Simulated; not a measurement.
Task: Name a neutral molecule of B, C, O, Si and H with HOMO energy (PBE/def2-TZVPP) between -6.20 and -5.90 eV and size of the dipole moment (ωB97M-V/def2-TZVPP) between 0.40 and 0.70 D (PBE0-D4/def2-TZVP geometry).

Result: `C=C(O)B[SiH3]` (-6.14 eV, 0.55 D). Other molecules can fit too; these were computed, each in one conformer that needn't be the lowest.

Wall times of runs on this molecule (12 atoms): PBE0-D4/def2-TZVPP single point, 2.8 s; PBE0-D4/def2-TZVP relaxation, 91 s. They ran on 4 threads of Arm Neoverse V1. The hosts were shared with other jobs. The program was a development build.
